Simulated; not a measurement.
Reactions of CH₆BrNOSi (`C[Si](N)(O)Br`).

Program: an electronic-structure code. Geometries: PBE0-D4/def2-TZVP. ΔE: electronic, gas phase. CBS: MP2 limit from def2 TZ/QZ plus the TZ coupled-cluster correction, frozen cores. This one scheme is used for every species. Functionals use def2-TZVPP. Elements past krypton have def2 core potentials. For Br, Ge, Hf outer-core shells are correlated without core-valence functions, which leaves a few kJ/mol of doubt a bond. Scalar relativity is left out up to krypton. Each species was taken in one conformer, which may not be the lowest. Close contacts that the SMILES don't draw, and that count in the energies: Br···Al 2.67 Å in `[CH3][AlH][SiH2]Br`.

```csv
reaction,PBE-D4 (kcal/mol),ωB97M-V (kcal/mol)
`C[Si](N)(O)Br` + `FCCl` → `C[SiH](N)O` + `FC(Cl)Br`,41.5,44.0
`C[Si](N)(O)Br` + `[BH2][AlH][CH2][SiH3]` → `B[Si](C)(N)O` + `[SiH3][CH2][AlH][Br]`,-13.2,-13.6
`C[Si](N)(O)Br` + `CC[O][Hf]([Cl])([N](C)C)[N](C)C` → `CC[Si](N)(O)Br` + `C[O][Hf]([Cl])([N](C)C)[N](C)C`,6.7,6.8
`C[Si](N)(O)Br` + `[OH][Ge][F]` → `N[Si](O)(F)Br` + `[CH3][Ge][OH]`,5.6,4.1
`C[Si](N)(O)Br` + `CO[Si]O` → `C[Si](O)(O)Br` + `CO[Si]N`,-1.1,-0.9
`C[Si](N)(O)Br` + `CO[SiH2][AlH][CH3]` → `CO[Si](C)(N)O` + `[CH3][AlH][SiH2]Br`,-7.1,-8.0
`C[Si](N)(O)Br` + `C[CH](C)[AlH][OH]` → `C[SiH](N)Br` + `C[CH](C)[Al]([OH])[OH]`,-6.9,-6.3
`C[Si](N)(O)Br` + H–F → `C[Si](N)(O)F` + HBr,-10.0,-12.7
```

Q: Give the CCSD(T)/CBS values in the same order. (Estimate.)

A: Computed: 44.2, -14.1, 6.8, 1.9, -1.3, -6.8, -7.2, -11.4 kcal/mol.

Largest T1 diagnostic: 0.015, for `[OH][Ge][F]`.

Wall times of runs on species here (2 to 28 atoms): PBE-D4/def2-TZVPP single point (25 runs), 0.2 to 16 s each on 2 to 11 threads, plus one NVIDIA H100 GPU for 5 of the runs; PBE0-D4/def2-TZVP vibrational analysis (16 runs), 1.2 s to 3.5 min each on 2 to 4 threads, plus one NVIDIA H100 GPU for one of the runs. They ran on various AMD EPYC, Arm Neoverse and Intel Xeon processors (where recorded). Some hosts and some GPUs were shared, so the times are rough. The program was a development build.
